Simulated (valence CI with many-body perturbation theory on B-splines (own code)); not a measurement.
Results of a calculation; reference values are marked as such.
## From CI to CI+MBPT in Sg⁷⁵⁺

Level of theory: relativistic CI+MBPT: three valence electrons over a frozen Dirac-Fock core [Ar] 3d10, a basis of 11 s, 11 p, 9 d, 7 f, 5 g, 2 h, 1 i functions for each j, with the one-electron correlation potential Σ1, the two-electron term Σ2, the three-electron term Σ3, Breit, model QED; selected CI, second order for the rest (own B-spline code, finite nucleus).

No measured spectrum was set against this ion. As an estimate, large intervals hold to a few tenths of a per cent, small ones and those within an open d or f shell to about a per cent.

Each rung adds one term. CI alone is the Dirac-Coulomb CI over the frozen core; QED comes last and gives the full result, which names the levels. Energies are above (4s^2 4p1/2) J=1/2 on the same rung, in eV.

Levels are named by their leading jj configuration (3d3/2^4 stands for four electrons in 3d with j = 3/2), which in mixed levels can hold well under half, so a name can repeat and another be missing. Letters in brackets count levels of one name in rising energy.

| Level | CI alone | Σ1 | Σ2 | Σ3 | Breit | QED | Full |
| --- | --- | --- | --- | --- | --- | --- | --- |
| (4s 4p1/2^2) J=1/2 | 193.2 | -0.27 | -0.09 | +0.01 | +5.02 | -5.07 | 192.8 |
| (4s^2 4p3/2) J=3/2 | 703.9 | +0.76 | +0.33 | 0.00 | -7.49 | +0.06 | 697.5 |
| (4s 4p1/2 4p3/2) J=3/2 [a] | 871.8 | +0.49 | +0.92 | +0.03 | -2.58 | -4.97 | 865.7 |
| (4s 4p1/2 4p3/2) J=5/2 | 887.6 | +0.49 | +0.53 | +0.02 | -2.92 | -4.96 | 880.7 |
| (4s 4p1/2 4p3/2) J=3/2 [b] | 906.5 | +0.48 | -0.06 | +0.01 | -2.93 | -4.82 | 899.2 |
| (4s 4p1/2 4p3/2) J=1/2 | 909.8 | +0.50 | -0.49 | +0.01 | -2.60 | -4.98 | 902.2 |
| (4s^2 4d3/2) J=3/2 | 991.5 | +0.32 | -0.80 | 0.00 | -7.76 | -1.67 | 981.6 |
| (4p1/2^2 4p3/2) J=3/2 | 1098.8 | +0.21 | -0.27 | +0.03 | +2.01 | -9.81 | 1090.9 |
| (4s^2 4d5/2) J=5/2 | 1121.4 | +0.58 | -0.52 | +0.01 | -9.96 | -1.24 | 1110.2 |
| (4s 4p1/2 4d3/2) J=3/2 [a] | 1144.0 | +0.03 | +0.67 | +0.04 | -2.90 | -6.60 | 1135.2 |
| (4s 4p1/2 4d3/2) J=5/2 | 1159.2 | +0.03 | +0.36 | +0.03 | -3.29 | -6.54 | 1149.8 |
| (4s 4p1/2 4d3/2) J=1/2 | 1181.6 | +0.04 | -0.71 | +0.01 | -2.93 | -6.54 | 1171.4 |
| (4s 4p1/2 4d3/2) J=3/2 [b] | 1186.4 | +0.05 | -0.78 | 0.00 | -2.92 | -6.64 | 1176.1 |
| (4s 4p1/2 4d5/2) J=5/2 [a] | 1291.1 | +0.31 | +0.08 | +0.03 | -5.04 | -6.26 | 1280.2 |
| (4s 4p1/2 4d5/2) J=7/2 | 1303.8 | +0.31 | -0.20 | +0.03 | -5.51 | -6.22 | 1292.2 |
| (4s 4p1/2 4d5/2) J=5/2 [b] | 1313.2 | +0.31 | -0.34 | 0.00 | -5.18 | -6.26 | 1301.8 |
| (4s 4p1/2 4d5/2) J=3/2 | 1315.7 | +0.31 | -0.61 | +0.01 | -4.87 | -6.31 | 1304.2 |
| (4p1/2^2 4d3/2) J=3/2 | 1365.2 | -0.24 | -0.21 | +0.02 | +2.04 | -11.57 | 1355.2 |
| (4s^2 4f5/2) J=5/2 | 1407.5 | +0.48 | -0.51 | -0.03 | -10.97 | -1.59 | 1394.9 |
| (4s^2 4f7/2) J=7/2 | 1451.3 | +0.68 | -0.54 | -0.04 | -12.30 | -1.47 | 1437.6 |
| (4p1/2^2 4d5/2) J=5/2 | 1510.3 | +0.05 | -0.74 | +0.03 | -0.30 | -11.19 | 1498.1 |
| (4s 4p1/2 4f5/2) J=5/2 [a] | 1574.8 | +0.25 | +0.11 | -0.03 | -6.25 | -6.50 | 1562.4 |
| (4s 4p3/2^2) J=5/2 | 1582.5 | +1.07 | +0.76 | +0.02 | -9.53 | -5.20 | 1569.7 |
| (4s 4p1/2 4f5/2) J=7/2 | 1588.6 | +0.21 | -0.32 | -0.02 | -6.42 | -6.61 | 1575.4 |
| (4s 4p1/2 4f5/2) J=3/2 | 1595.4 | +0.25 | -0.45 | -0.01 | -6.11 | -6.51 | 1582.5 |
| (4s 4p1/2 4f5/2) J=5/2 [b] | 1597.9 | +0.35 | -0.20 | -0.07 | -6.59 | -6.41 | 1585.0 |
| (4s 4p3/2^2) J=1/2 | 1612.2 | +1.26 | +0.34 | 0.00 | -9.97 | -4.89 | 1598.9 |
| (4s 4p3/2^2) J=3/2 | 1619.1 | +1.21 | -0.31 | 0.00 | -9.93 | -4.98 | 1605.1 |
| (4s 4p1/2 4f7/2) J=7/2 [a] | 1621.8 | +0.41 | +0.10 | -0.05 | -7.37 | -6.46 | 1608.5 |
| (4s 4p1/2 4f7/2) J=9/2 | 1635.4 | +0.41 | -0.30 | -0.02 | -7.86 | -6.46 | 1621.2 |
| (4s 4p1/2 4f7/2) J=7/2 [b] | 1639.2 | +0.41 | -0.29 | -0.08 | -7.56 | -6.47 | 1625.2 |

The middle columns are the shifts that each term adds.

Q: How does the ionisation energy move along the ladder, and which term matters most?

A: CI alone 6582.7, + Σ1 6585.3, + Σ2 6585.6, + Σ3 6585.6, + Breit 6571.9, + QED 6570.7 eV. The largest step is Breit, -13.7 eV. NIST lists 6570 ± 100 eV (theoretical).

Timing: the calculation behind this took 1.7 min (wall time) on one thread of Arm Neoverse V2. The host was shared with other jobs, which can slow a run.
